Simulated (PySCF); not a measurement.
## Electronic absorption of C5H9F3N2

C5H9F3N2.
SMILES: `CCCN/N=C/C(F)(F)F`

Method used: TDDFT CAM-B3LYP/def2-SVPD, vertical, gas phase, core orbitals frozen in the response in PySCF 2.14.0, density-fitted response routines. Geometry: PBE0-D3(BJ)/def2-SVP, one conformer, isolated molecule. Torsions of this conformer, `[CH3:1][CH2:2][CH2:3][NH:4]/[N:5]=[CH:6]/[C:7]([F:8])([F:9])[F:10]`: C1–C2–C3–N4 179°, C2–C3–N4–N5 -79°, C3–N4–N5–C6 167°, N5–C6–C7–F8 -115°.

```tsv
state	λ (nm)	E (eV)	f	|μ| (D)	main configurations (H = HOMO, L = LUMO)
S1	218.4	5.68	0.389	4.25	H→L (96%)
S2	208.7	5.94	0.0010	0.21	H-1→L (96%)
S3	202.9	6.11	0.015	0.82	H→L+1 (72%), H→L+2 (21%)
S4	173.7	7.14	0.0031	0.34	H→L+2 (47%), H→L+5 (21%), H→L+1 (15%)
S5	166.8	7.43	0.011	0.62	H→L+3 (68%)
S6	161.4	7.68	0.024	0.91	H→L+4 (78%), H→L+3 (9%)
S7	156.2	7.94	0.0046	0.39	H→L+5 (60%), H→L+2 (17%)
S8	147.9	8.39	0.077	1.56	H-1→L+1 (67%), H-1→L+2 (20%)
S9	146.9	8.44	0.013	0.63	H→L+6 (63%), H→L+7 (13%)
S10	143.8	8.62	0.0007	0.14	H→L+7 (57%), H→L+8 (20%)
```

Triplets (Tamm–Dancoff): T1 3.48 eV, H→L (92%); T2 4.93 eV, H-1→L (94%); T3 5.90 eV, H→L+1 (69%), H→L+2 (22%); T4 7.05 eV, H→L+2 (43%), H→L+5 (24%), H→L+1 (14%).

The lowest singlet lies at 5.68 eV (218 nm, ultraviolet) and is strong; its leading configuration is HOMO→LUMO (96%). The lowest level is also the most intense of those listed (f = 0.389). Löwdin shares by element: HOMO nitrogen 51%, carbon 30% or more (atoms not listed hold the other 19%); LUMO nitrogen 47%, carbon 25% or more, hydrogen 7% or more (atoms not listed hold the other 22%). Weighted by f, the mean energy of these states is 6.30 eV. Orbital energies (eV): HOMO-3 -11.51, HOMO-2 -11.10, HOMO-1 -10.09, HOMO -8.20, LUMO 0.46, LUMO+1 1.17, LUMO+2 1.44. Of the 10 states listed, 6 reach f = 0.01 and none stays under 0.0005. The vertical ionisation energy (ΔSCF) is 8.90 eV, 0.27 eV above S10. Singlets were solved by full linear response, triplets in the Tamm–Dancoff approximation.

Timing: the TDDFT CAM-B3LYP/def2-SVPD run behind this (19 atoms in its input) took 1.8 min (wall time) on one thread of AMD EPYC 9R45, with a peak memory of 1.4 GiB. The host was shared with other jobs.
